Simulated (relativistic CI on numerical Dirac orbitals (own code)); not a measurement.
At X: q coefficients and field-shift factors

These numbers are calculated, not measured: Dirac-Coulomb-Breit CI, orbitals from a KLI potential per configuration, derivatives by finite differences, unscaled Slater integrals, QED left out (own radial code, finite nucleus).

Configuration list (outside the closed core [Kr] 4d10 4f14 5s2): 5p6.5d8, 5p6.5d7.6s, 5p6.5d7.5f, 5p5.5d9, 5p6.5d6.6s2, 5p6.5d7.6p, 5p4.5d10, 5p6.5d7.6d. Levels of other configurations are missing.

With x = (α/α₀)² − 1 an excitation energy changes as ω = ω₀ + qx; K = 2q/ω₀ is the relative enhancement. Terms are leading LS components, so labels can repeat. The field-shift factor is F = δν/δ⟨r²⟩ for the transition from the lowest level.

Lowest level 5p6.5d8 3F_4.

```csv
Level,ω₀ (cm⁻¹),q (cm⁻¹),K,F (GHz/fm²)
5p6.5d8 1D_2,11544,-1287,-0.223,1.62
5p6.5d8 3F_3,31210,31900,2.04,3.5
5p6.5d8 3P_0,32923,3746,0.228,2.52
5p6.5d8 3P_2,42639,32790,1.54,4.94
5p6.5d8 3P_1,48898,31490,1.29,5.78
5p6.5d8 1G_4,54299,30070,1.11,4.56
5p6.5d8 3F_2,72706,63220,1.74,7.94
5p6.5d8 1S_0,107534,60610,1.13,8.18
5p6.5d7.6s 5F_5,294963,-155800,-1.06,352
5p6.5d7.6s 5F_4,307372,-149400,-0.972,341
5p6.5d7.6s 3P_2,317144,-154600,-0.975,347
5p6.5d7.6s 5F_3,320056,-147300,-0.92,352
5p6.5d7.6s 3D_1,320903,-150900,-0.94,344
5p6.5d7.6s 5F_2,326236,-142300,-0.872,347
5p6.5d7.6s 5F_4,329407,-124900,-0.758,346
5p6.5d7.6s 5F_3,333424,-124100,-0.744,351
5p6.5d7.6s 5F_1,341393,-121500,-0.712,353
5p6.5d7.6s 3G_5,342280,-126400,-0.739,351
5p6.5d7.6s 3F_3,345059,-120100,-0.696,343
5p6.5d7.6s 3F_2,347262,-123400,-0.711,341
5p6.5d7.6s 3H_4,348261,-120800,-0.694,343
5p6.5d7.6s 3P_1,352198,-120200,-0.682,344
5p6.5d7.6s 3P_2,353066,-116700,-0.661,343
```

At this charge energies of transitions that change n are usually good to better than 1 %, and those within a shell (Δn = 0) to a few per cent. Terms inside the open d or f shell come out 10 to 20 % too wide with unscaled integrals. Levels and lines within the n = 5 or 6 shells can be off by up to 10 % or somewhat more, and those that change n by about 2 %, since core polarisation is missing.
